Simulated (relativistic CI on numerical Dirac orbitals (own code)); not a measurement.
# Electric-dipole lines of Cf³²⁺

Calculated at this level of theory: Dirac-Coulomb-Breit CI, orbitals from a KLI potential per configuration, QED by a radiative potential, unscaled Slater integrals (own radial code, finite nucleus).

CI space (outside the closed core [Kr] 4d10): 4f¹⁴5s²5p⁴, 4f¹⁴5s5p⁵, 4f¹⁴5s²5p³5d, 4f¹⁴5p⁶, 4f¹⁴5s5p⁴5d, 4f¹⁴5s²5p³5f, 4f¹⁴5s²5p³5g, 4f¹⁴5s5p⁴5f, 4f¹³5s²5p⁵, 4f¹⁴5p⁵5d, 4f¹⁴5s5p³5d², 4f¹⁴5s²5p³6s, 4f¹⁴5s5p⁴5g, 4f¹⁴5s²5p²5d5f, 4f¹⁴5s²5p³6p, 4f¹⁴5p⁵5f, 4f¹⁴5p⁵6s, 4f¹³5s²5p⁴5d, 4f¹⁴5s5p³5d6s, 4f¹⁴5s5p⁴6s, 4f¹⁴5s²5p³6d, 4f¹⁴5s²5p²5f6s, 4f¹⁴5s²5p²5d², 4f¹⁴5s²5p5d³, 4f¹⁴5s5p²5d³, 4f¹⁴5s²5p5d²5f, 4f¹⁴5s²5p5d²5g, 4f¹⁴5s5p²5d²5f, 4f¹⁴5p⁴5d², 4f¹⁴5p³5d³, 4f¹⁴5p³5d²5f, 4f¹⁴5p³5d²5g, 4f¹⁴5s²5p²6s², 4f¹⁴5s²5p5d6s², 4f¹⁴5s5p²5d6s², 4f¹⁴5s²5p5f6s², 4f¹⁴5s²5p5g6s², 4f¹⁴5s5p²5f6s². Double excitations out of closed p, d and f shells are left out; levels of such configurations are missing from the list, as are those of other unlisted configurations, and high levels can miss mixing partners. These lack a partner that the ground configuration has and come out too high: 4f¹³5s²5p⁴5d, 4f¹⁴5s²5p³6s, 4f¹⁴5s5p⁴5g, 4f¹⁴5s²5p³6p, 4f¹⁴5s5p⁴6s.

```csv
λ vac (nm),Lower,Upper,A (s⁻¹),log gf,S velocity/length
3.6596,4f¹⁴5s²5p⁴ ¹D2 [4],4f¹⁴5s²5p³6s ¹D°2 [244],2.32e+12,0.37,0.94
5.1253,4f¹⁴5s²5p³5d ³G°4 [20],4f¹⁴5s²5p²5d² ³G4 [297],1.52e+12,0.73,0.99
5.1473,4f¹⁴5s²5p³5d ³F°3 [8],4f¹⁴5s²5p²5d² ³F3 [99],2.07e+12,0.76,0.99
5.1633,4f¹⁴5s²5p³5d ³D°3 [11],4f¹⁴5s²5p²5d² ³P2 [143],1.80e+12,0.56,0.99
5.1660,4f¹⁴5s²5p³5d ³F°3 [8],4f¹⁴5s²5p²5d² ³D2 [97],1.77e+12,0.55,1.01
5.1681,4f¹⁴5s²5p³5d ³D°2 [5],4f¹⁴5s²5p²5d² ³F2 [93],1.27e+12,0.40,1.00
5.1716,4f¹⁴5s²5p³5d ³F°4 [9],4f¹⁴5s²5p²5d² ³D3 [124],2.33e+12,0.81,1.00
5.1780,4f¹⁴5s²5p³5d ³F°3 [8],4f¹⁴5s²5p²5d² ⁵D3 [95],1.28e+12,0.56,1.00
5.2131,4f¹⁴5s²5p³5d ³D°2 [10],4f¹⁴5s²5p²5d² ³D3 [127],2.02e+12,0.76,0.99
5.2138,4f¹⁴5s²5p³5d ³D°2 [10],4f¹⁴5s²5p²5d² ³D2 [125],2.19e+12,0.65,0.99
5.2148,4f¹⁴5s²5p³5d ³F°4 [9],4f¹⁴5s²5p²5d² ³F4 [120],2.79e+12,1.01,0.99
5.2296,4f¹⁴5s²5p⁴ ³P2 [1],4f¹⁴5s²5p³5d ³S°1 [24],2.79e+12,0.53,0.99
5.2305,4f¹⁴5s²5p⁴ ³P1 [3],4f¹⁴5s²5p³5d ³D°2 [80],9.13e+11,0.27,0.99
5.2320,4f¹⁴5s²5p³5d ³F°4 [9],4f¹⁴5s²5p²5d² ⁵F5 [117],2.11e+12,0.98,0.99
5.2343,4f¹⁴5s²5p³5d ³D°1 [12],4f¹⁴5s²5p²5d² ¹D2 [140],1.81e+12,0.57,0.99
5.2441,4f¹⁴5s²5p⁴ ³P2 [1],4f¹⁴5s²5p³5d ³P°2 [23],2.56e+12,0.72,0.99
5.2512,4f¹⁴5s²5p⁴ ¹S0 [2],4f¹⁴5s²5p³5d ³D°1 [27],2.40e+12,0.47,0.99
5.2591,4f¹⁴5s²5p⁴ ³P2 [1],4f¹⁴5s²5p³5d ³D°3 [22],2.31e+12,0.83,0.98
5.2600,4f¹⁴5s²5p³5d ³G°5 [29],4f¹⁴5s²5p²5d² ³H6 [324],1.77e+12,0.98,0.98
5.2647,4f¹⁴5s²5p³5d ³F°4 [28],4f¹⁴5s²5p²5d² ³G5 [317],1.81e+12,0.92,0.98
5.2741,4f¹⁴5s²5p⁴ ³P1 [3],4f¹⁴5s²5p³5d ³P°1 [76],1.58e+12,0.30,0.99
5.2951,4f¹⁴5s²5p³5d ³D°3 [11],4f¹⁴5s²5p²5d² ³F4 [131],1.85e+12,0.84,0.98
5.3115,4f¹⁴5s²5p⁴ ¹D2 [4],4f¹⁴5s²5p³5d ¹F°3 [78],1.94e+12,0.76,0.99
5.3340,4f¹⁴5s²5p³5d ³D°3 [22],4f¹⁴5s²5p²5d² ³G4 [297],2.19e+12,0.93,0.98
5.4337,4f¹⁴5s²5p³5d ³D°2 [5],4f¹⁴5s²5p²5d² ⁵G3 [88],9.37e+11,0.46,0.98
5.4464,4f¹⁴5s²5p³5d ³F°3 [8],4f¹⁴5s²5p²5d² ³H4 [90],8.74e+11,0.54,0.98
6.2172,4f¹⁴5s²5p³5d ³D°2 [5],4f¹⁴5s5p⁴5d ³G3 [66],9.21e+11,0.57,0.96
6.2318,4f¹⁴5s²5p³5d ³D°2 [5],4f¹⁴5s5p⁴5d ³D2 [64],7.88e+11,0.36,0.96
6.2623,4f¹⁴5s²5p²5d² ³F2 [32],4f¹⁴5s5p³5d² ³G°3 [239],2.11e+12,0.94,0.93
6.3031,4f¹⁴5s²5p³5d ³F°3 [8],4f¹⁴5s5p⁴5d ³G3 [66],8.10e+11,0.53,0.96
6.3580,4f¹⁴5s²5p³5d ³F°4 [9],4f¹⁴5s5p⁴5d ³F4 [73],5.64e+11,0.49,0.96
6.4500,4f¹⁴5s²5p⁴ ¹D2 [4],4f¹⁴5s5p⁵ ³P°1 [51],1.47e+12,0.44,0.99
6.6770,4f¹⁴5s²5p⁴ ³P2 [1],4f¹⁴5s5p⁵ ³P°2 [13],5.48e+11,0.26,0.99
6.7044,4f¹⁴5s²5p³5d ³F°3 [8],4f¹⁴5s²5p³5f ¹G4 [59],1.13e+12,0.84,0.96
6.7797,4f¹⁴5s²5p³5d ³G°4 [20],4f¹⁴5s²5p³5f ¹H5 [173],1.32e+12,1.00,0.96
7.3854,4f¹⁴5s²5p³5d ⁵D°4 [25],4f¹⁴5s²5p³5f ³G5 [169],9.65e+11,0.94,0.95
7.5276,4f¹⁴5s²5p³5d ³G°5 [29],4f¹⁴5s²5p³5f ³H6 [174],9.23e+11,1.01,0.95
7.6732,4f¹⁴5s²5p³5d ³D°3 [11],4f¹⁴5s²5p³5f ³F4 [61],6.88e+11,0.74,0.96
7.7272,4f¹⁴5s²5p³5d ³F°4 [9],4f¹⁴5s²5p³5f ³G5 [53],4.31e+11,0.63,0.96
7.8520,4f¹⁴5s²5p⁴ ³P1 [3],4f¹⁴5s²5p³5d ³P°2 [39],7.50e+11,0.54,0.98
7.9545,4f¹⁴5s5p⁵ ³P°2 [13],4f¹⁴5s5p⁴5d ³D3 [82],8.26e+11,0.74,0.97
8.0096,4f¹⁴5s²5p⁴ ¹D2 [4],4f¹⁴5s²5p³5d ³P°2 [39],5.32e+11,0.41,0.98
8.0851,4f¹⁴5s²5p⁴ ¹D2 [4],4f¹⁴5s²5p³5d ¹F°3 [38],9.05e+11,0.79,0.99
8.1153,4f¹⁴5s²5p⁴ ³P1 [3],4f¹⁴5s²5p³5d ³D°2 [36],3.89e+11,0.28,0.99
8.2107,4f¹⁴5s²5p⁴ ³P2 [1],4f¹⁴5s²5p³5d ³D°3 [11],6.91e+11,0.69,0.99
```

Terms are leading LS components. Brackets give the number of a level in order of energy, since labels repeat. The list gives strong lines, with weight on those to low levels, among the lowest 400 of 9325 levels, so that lines to higher ones, which can be the strongest, are missing. Levels whose partners in the same complex of configurations lie outside the list can be far off, and so can their lines. Rates are taken at the computed energies, electric ones in the length gauge. A velocity-to-length ratio far from 1 marks an uncertain rate.

At this charge energies of transitions that change n are usually good to better than 1 %, and those within a shell (Δn = 0) to a few per cent.

LS names give the leading component of a level, which can be under half, so a name can repeat, a term be missing and a line seem to break the LS rules.

Run time: the calculation behind this took 15 s (wall time) on one thread of Arm Neoverse V2. The host was shared with other jobs.
